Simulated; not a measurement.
Reaction (cleavage of the B–Si bond): `FB[SiH2]S` + `FCS` → `FBSCF` + `[SiH3]S`

Calculated with an electronic-structure code (gas phase, PBE0-D4/def2-TZVP geometries, no zero-point term in ΔE). CCSD(T)/CBS is the MP2 limit (def2-TZVPP, def2-QZVPP) plus CCSD(T) − MP2 in def2-TZVPP, frozen cores. DFT in def2-TZVPP. One conformer a species, not always the lowest.

Task: Is it downhill or uphill in electronic energy at CCSD(T)/CBS, and by how much? (Estimate.)

Result: Computed: Downhill: ΔE = -25.5 kcal/mol.

Task: What do these levels give: r2SCANh-D4, revPBE, r2SCAN, MP2/def2-SVP, MP2/def2-TZVPP, MP2/CBS(def2)? (Estimate.)

Result: The calculation gave: r2SCANh-D4 -26.5, revPBE -23.7, r2SCAN -26.4, MP2/def2-SVP -29.4, MP2/def2-TZVPP -27.5, MP2/CBS(def2) -27.3 kcal/mol.

Task: What do rigid-rotor, harmonic-oscillator terms from PBE0-D4/def2-TZVP frequencies (298.15 K, 1 bar) make of the CCSD(T)/CBS value? (An estimate is asked.)

Result: the program gave: ΔZPE = +0.4 kcal/mol, ΔH = -25.4 kcal/mol, ΔS = -14 J/(mol·K), ΔG = -24.4 kcal/mol. Modes under 50 cm⁻¹ make the entropy rough.

Largest T1 diagnostic among the species: 0.014.

At CCSD(T), def2-SVP lies −2.3 kcal/mol from the extrapolated value and def2-TZVPP −0.2 kcal/mol. Leaving LDA and LC-ωPBE aside and taking each functional with its dispersion term where it has one, the values, not all of them listed here, spread over 2.1 kcal/mol, from B97M-V to PBE-D4. LDA lies −1.5 kcal/mol from PBE without D4.

Wall times of runs on species here (6 to 8 atoms): CCSD(T)/def2-SVP single point (4 runs), 0.45 to 4.9 s each; LC-wPBE/def2-TZVPP single point (3 runs), 1.4 to 4.2 s each; MP2/def2-QZVPP single point (4 runs), 5.5 to 24 s each; PBE0-D4/def2-TZVP vibrational analysis (4 runs), 28 s to 2.3 min each. They ran on 2 threads of Arm Neoverse V1 (where recorded). Some hosts were shared, and the program was a development build.
